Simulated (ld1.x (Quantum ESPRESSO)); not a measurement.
## Building the PAW potential for ruthenium (Ru) (LDA (PZ), scalar-relativistic).

ruthenium (Ru), PAW, made with ld1.x (Quantum ESPRESSO) 7.5 (LDA (PZ), scalar-relativistic). Core [Ar] 3d10, reference 4s2 4p6 4d7 5s0 5p0 (charge +1). Waves: 4s (bound): rcut 1.30, rcutus 1.60 bohr; 5s (bound, empty): rcut 1.30, rcutus 1.60 bohr; 4p (bound): rcut 1.65, rcutus 1.75 bohr; 5p (bound, empty): rcut 1.65, rcutus 1.75 bohr; 4d (bound): rcut 1.95, rcutus 2.15 bohr; 4d channel at 2.75 Ry: rcut 1.95, rcutus 2.15 bohr. Local part: all-electron potential smoothed inside 1.50 bohr (lloc = -1). Core correction: Bessel-smoothed model core inside 1.20 bohr. Augmentation charge: PSQ, radius 1.05 bohr.

All-electron outer shells of the reference configuration (LDA (PZ), scalar-relativistic, ld1.x):

| shell | level (eV) | outermost node (bohr) | outermost maximum (bohr) |
| --- | --- | --- | --- |
| 3d | -280.87 | – | 0.30 |
| 4s | -83.91 | 0.48 | 0.91 |
| 4p | -54.03 | 0.49 | 0.98 |
| 4d | -12.80 | 0.48 | 1.21 |
| 5s | -10.83 | 1.23 | 2.59 |
| 5p | -6.27 | 1.40 | 3.25 |

Question: Does the generator finish with these settings?

Answer: No. ld1.x (Quantum ESPRESSO) 7.5 stopped with "new_paw_hamiltonian: negative rho": the spherical valence density built from the smooth waves and the augmentation charge turned negative at some radius.

Cost: the calculation behind this lasted 0.23 s of wall time on one thread (processor not recorded).
